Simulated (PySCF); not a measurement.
$^{17}$O chemical shifts

PySCF 2.14 calculation with shielding tensors at PBE0/pcSseg-1 (GIAO) and geometry from GFN2-xTB; gas phase, relativity neglected, averaged over atoms made equivalent by symmetry, fast rotation or ring inversion, a single conformation.

Shieldings were converted by a linear fit to measured shifts: $^{17}$O: δ = 266.70 − 0.911σ (rms 10.7 ppm, 155 shifts, 12.2 ppm with the 3 outliers that the fit left out vs liquid water, solution or neat liquid). A few per cent of atoms miss by over 2 rms, more outside the fitted compound classes.

Problem. Give the $^{17}$O shifts of `C=CP1(=O)CCOCC1`, `CP1(=O)CCC(=O)CC1`, `CC(=O)CP1(=O)CCC1`, `O=P(O)(C1CC1)C1CC1`, `O=S(=O)(C1CNC1)C(F)(F)F`, `COC=C=PCCOC`.

Solution. 
| compound | environment | δ (ppm) |
| --- | --- | --- |
| [CH2:1]=[CH:2][P:3]1(=[O:4])[CH2:5][CH2:6][O:7][CH2:8][CH2:9]1 | O4: P=O oxygen | 20.1 |
| [CH2:1]=[CH:2][P:3]1(=[O:4])[CH2:5][CH2:6][O:7][CH2:8][CH2:9]1 | O7: ether oxygen | 8.2 |
| [CH3:1][P:2]1(=[O:3])[CH2:4][CH2:5][C:6](=[O:7])[CH2:8][CH2:9]1 | O7: ketone oxygen | 589.0 |
| [CH3:1][P:2]1(=[O:3])[CH2:4][CH2:5][C:6](=[O:7])[CH2:8][CH2:9]1 | O3: P=O oxygen | 41.9 |
| [CH3:1][C:2](=[O:3])[CH2:4][P:5]1(=[O:6])[CH2:7][CH2:8][CH2:9]1 | O3: ketone oxygen | 573.6 |
| [CH3:1][C:2](=[O:3])[CH2:4][P:5]1(=[O:6])[CH2:7][CH2:8][CH2:9]1 | O6: P=O oxygen | 112.1 |
| [O:1]=[P:2]([OH:3])([CH:4]1[CH2:5][CH2:6]1)[CH:7]1[CH2:8][CH2:9]1 | O1: P=O oxygen | 78.7 |
| [O:1]=[P:2]([OH:3])([CH:4]1[CH2:5][CH2:6]1)[CH:7]1[CH2:8][CH2:9]1 | O3: oxygen bonded to P, H | 57.4 |
| O=S(=O)(C1CNC1)C(F)(F)F | S=O oxygen (×2) | 126.5 |
| [CH3:1][O:2][CH:3]=[C:4]=[P:5][CH2:6][CH2:7][O:8][CH3:9] | O2: ether oxygen | 15.0 |
| [CH3:1][O:2][CH:3]=[C:4]=[P:5][CH2:6][CH2:7][O:8][CH3:9] | O8: ether oxygen | -5.7 |

Run times: 6 timed runs behind this (PBE0/pcSseg-1 NMR shielding; inputs of 17 to 20 atoms) took 40 s to 2.1 min of wall time each (median 49 s), on one thread of various Arm Neoverse and Intel Xeon processors (where recorded). Some hosts were shared with other jobs, which can slow a run.
